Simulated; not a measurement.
Po II, 83 electrons, occupied as [Xe] 4f14 5d10 6p3 6d2 (not the ground configuration). All-electron calculation, Dirac Kohn-Sham, LDA (Slater exchange, Perdew-Wang correlation), spin-unpolarised, spherical densities, point nucleus; open shells fill j = l - 1/2 first. Program: a radial shooting solver on a logarithmic mesh with Libxc functionals.

Normalised radial functions P(r) = r R(r) (large component), r in bohr:

r           5d3/2    6p1/2
0.001551   0.0001   0.0080
0.002137   0.0002   0.0112
0.002942   0.0004   0.0159
0.004052   0.0008   0.0227
0.005535   0.0018   0.0325
0.007623   0.0039   0.0467
0.0105     0.0084   0.0659
0.01446    0.0180   0.0896
0.01991    0.0375   0.1137
0.0272     0.0736   0.1275
0.03746    0.1372   0.1138
0.05158    0.2316   0.0519
0.07104    0.3358  -0.0579
0.09705    0.3815  -0.1602
0.1336     0.2646  -0.1556
0.184     -0.0697   0.0201
0.2535    -0.4557   0.2287
0.349     -0.5204   0.1879
0.4768    -0.0718  -0.1369
0.6567     0.6354  -0.3914
0.9043     1.0496  -0.1893
1.245      0.9346   0.3446
1.701      0.5461   0.7322
2.343      0.2037   0.7200
3.227      0.0450   0.4250
4.443      0.0051   0.1495
6.119      0.0002   0.0281
8.36       0.0000   0.0025
11.51      0.0000   0.0001

5d3/2: eigenvalue -51.999 eV, 2 radial nodes at r = 0.174, 0.493 bohr, <r> = 1.14 bohr, 90 % of the charge inside 1.69 bohr. 6p1/2: eigenvalue -20.592 eV, 4 radial nodes at r = 0.0607, 0.179, 0.425, 1.02 bohr, <r> = 2.25 bohr, 90 % of the charge inside 3.27 bohr.

Cost: the run behind this took 0.16 s on one thread (processor not recorded).
